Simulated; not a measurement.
Reactions of ClF$_{2}$GeH$_{3}$Si, SMILES `[F][Ge]([F])([SiH3])[Cl]`.

Isolated molecules relaxed with PBE0-D4/def2-TZVP; ΔE leaves out vibrations. CCSD(T)/CBS adds triple-zeta CCSD(T) − MP2 to the extrapolated MP2 energy (def2 sets, frozen cores). This one scheme is used for every species. Functionals use def2-TZVPP. def2 core potentials past Kr. For As, Ge, In, Se, Sn outer-core shells are correlated without core-valence functions, which leaves a few kJ/mol of doubt a bond. Scalar relativity is left out up to krypton. One conformer a species, not always the lowest.

| reaction | CCSD(T)/CBS(def2) (kcal/mol) |
| --- | --- |
| `[F][Ge]([F])([SiH3])[Cl]` + `CO[AsH2]` → `CO[AsH][SiH3]` + `[F][GeH]([F])[Cl]` | 2.4 |
| `[F][Ge]([F])([SiH3])[Cl]` + `C[CH2][Sn][F]` → `[F][Ge]([F])([F])[SiH3]` + `C[CH2][Sn][Cl]` | ? |
| `[F][Ge]([F])([SiH3])[Cl]` + `[NH2][AlH][Cl]` → `[SiH3][NH][AlH][Cl]` + `[F][GeH]([F])[Cl]` | -5.9 |
| `[F][Ge]([F])([SiH3])[Cl]` + `CBC(C)F` → `[CH3][Ge]([F])([SiH3])[Cl]` + `CC(F)BF` | ? |
| `[F][Ge]([F])([SiH3])[Cl]` + `C[SiH2]NCF` → `[CH3][Ge]([F])([SiH3])[Cl]` + `FCN[SiH2]F` | -20.5 |
| `[F][Ge]([F])([SiH3])[Cl]` + `[F][InH][SeH]` → `[F][Ge]([F])([Cl])[SeH]` + `[F][InH][SiH3]` | 12.3 |
| `[F][Ge]([F])([SiH3])[Cl]` + `[SiH3]C[AsH2]` → `[SiH3]C[AsH][SiH3]` + `[F][GeH]([F])[Cl]` | ? |
| `[F][Ge]([F])([SiH3])[Cl]` + H₂ → `[F][GeH]([F])[Cl]` + SiH₄ | 1.4 |
| `[F][Ge]([F])([SiH3])[Cl]` + `C[SiH2][AlH][F]` → `C[SiH2][Al]([F])[SiH3]` + `[F][GeH]([F])[Cl]` | 4.4 |
| `[F][Ge]([F])([SiH3])[Cl]` + `[CH3][SnH2][CH2]Cl` → `[CH3][SnH2][CH2][SiH3]` + `[F][Ge]([F])([Cl])[Cl]` | -27.0 |

Problem. Fill in the missing values. (Estimate.)

Solution. The program gave: `[F][Ge]([F])([SiH3])[Cl]` + `C[CH2][Sn][F]` → `[F][Ge]([F])([F])[SiH3]` + `C[CH2][Sn][Cl]`: -7.0 kcal/mol; `[F][Ge]([F])([SiH3])[Cl]` + `CBC(C)F` → `[CH3][Ge]([F])([SiH3])[Cl]` + `CC(F)BF`: -16.0 kcal/mol; `[F][Ge]([F])([SiH3])[Cl]` + `[SiH3]C[AsH2]` → `[SiH3]C[AsH][SiH3]` + `[F][GeH]([F])[Cl]`: -0.2 kcal/mol.

Largest T1 diagnostic: 0.016, for `[F][InH][SiH3]`.

Wall times of runs on species here (2 to 14 atoms): PBE0-D4/def2-TZVPP single point (26 runs), 0.05 to 8 s each on 2 to 4 threads, plus one NVIDIA H100 GPU for 2 of the runs; CCSD(T)/def2-TZVPP single point (26 runs), 0.1 s to 6.6 min each on 2 to 4 threads, plus one NVIDIA H100 GPU for 4 of the runs. They ran on various AMD EPYC and Arm Neoverse processors (where recorded). Some hosts and some GPUs were shared, and the program was a development build.
